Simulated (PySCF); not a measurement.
Numbering as in the mapped SMILES `[F:1]/[CH:2]=[CH:3]/[SiH2:4][O:5][SiH3:6]`; H(Xn) means a hydrogen on atom n.

Geometry: PBE0-D3(BJ)/def2-SVP; GIAO shifts from PySCF 2.14.0 with density-fitted response routines, gas phase, non-relativistic, averaged over equivalent atoms.

At LDA/pcSseg-1 (151 basis functions, 17 s wall time on 1 thread of an Arm Neoverse V1, shared host):
```json
{"atoms": "F1", "δ (ppm)": "-76.8"}
{"atoms": "C2", "δ (ppm)": "174.2"}
{"atoms": "C3", "δ (ppm)": "106.3"}
{"atoms": "Si4", "δ (ppm)": "-19.2"}
{"atoms": "Si6", "δ (ppm)": "-30.9"}
{"atoms": "O5", "δ (ppm)": "6.8"}
{"atoms": "H(C2)", "δ (ppm)": "6.74"}
{"atoms": "H(Si4)", "δ (ppm)": "5.77"}
{"atoms": "H(Si6)", "δ (ppm)": "5.50"}
{"atoms": "H(C3)", "δ (ppm)": "5.03"}
```

References, each an isolated molecule treated in the same way: CFCl3 for $^{19}$F (139.25 ppm); TMS for $^{13}$C (180.72 ppm) and $^{29}$Si (318.36 ppm) and $^{1}$H (30.83 ppm); $^{17}$O (342.75 ppm) vs H2O.

Question: Predict the values at PBE0/6-311+G(2d,p) on the same geometry.

Answer: 
```tsv
atoms	δ at PBE0/6-311+G(2d,p)	change
F1	-82.4	-5.6
C2	167.4	-6.8
C3	100.8	-5.5
Si4	-26.3	-7.1
Si6	-37.4	-6.5
O5	1.8	-5.0
H(C2)	6.88	+0.14
H(Si4)	5.49	-0.28
H(Si6)	5.34	-0.16
H(C3)	4.94	-0.09
```

Shifts are taken against calculated references (same method and geometry level): $^{19}$F (σref 174.75) vs CFCl3; $^{13}$C (σref 186.44) and $^{29}$Si (σref 344.43) and $^{1}$H (σref 31.51) vs TMS; $^{17}$O (σref 326.57) vs H2O.

The largest change is at Si4 (silicon bonded to C, O, 2 H). Cost: 220 basis functions, 19 s wall time on 1 thread of an Arm Neoverse V2, shared host.

Unscaled 19F shifts against computed CFCl3 carry errors that often reach 10 to 50 ppm. Experimental scales use liquid or dissolved standards, which lie at an offset from isolated H2O (liquid H2O: subtract about 36 ppm).
